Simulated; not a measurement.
Charge is removed step by step from the 7s1/2 level of the lawrencium ion Lr+, starting from [Rn] 5f14 7s2. Calculated with a radial shooting solver on a logarithmic mesh with Libxc functionals: Dirac Kohn-Sham, PBE, spin-unpolarised, spherical densities, finite nucleus; Fermi nuclear charge, rms radius 5.95 fm (estimated from 0.836 A^(1/3) + 0.57 fm).

| removed (e) | E - E(0) (eV) | eigenvalue (eV) | E minus straight line (eV) |
|---|---|---|---|
| 0 | 0.000 | -11.442 | 0.000 |
| 0.1 | 1.177 | -12.094 | -0.301 |
| 0.2 | 2.419 | -12.751 | -0.537 |
| 0.3 | 3.727 | -13.414 | -0.707 |
| 0.4 | 5.102 | -14.083 | -0.810 |
| 0.5 | 6.544 | -14.757 | -0.846 |
| 0.6 | 8.053 | -15.437 | -0.815 |
| 0.7 | 9.631 | -16.122 | -0.715 |
| 0.8 | 11.278 | -16.813 | -0.546 |
| 0.9 | 12.994 | -17.509 | -0.308 |
| 1 | 14.780 | -18.211 | 0.000 |

Removing the whole electron costs 14.780 eV by Delta-SCF, against 11.442 eV from minus the eigenvalue at the starting occupation. Slater's transition state (half an electron removed) gives 14.757 eV. Integrating minus the eigenvalue over the occupation (Janak's theorem) gives 14.780 eV. The mean slope of the eigenvalue, de/dn, is 6.77 eV per electron. Ionisation energy of Lr+ in the NIST Atomic Spectra Database: 14.54 eV (theoretical).

Beside tabulated values, note that spin-unpolarised runs miss the spin-polarisation part of the exchange energy of open shells.

Cost: 11 timed runs behind this took 0.18 to 0.2 s of wall time each (median 0.19 s), on one thread (processor not recorded).
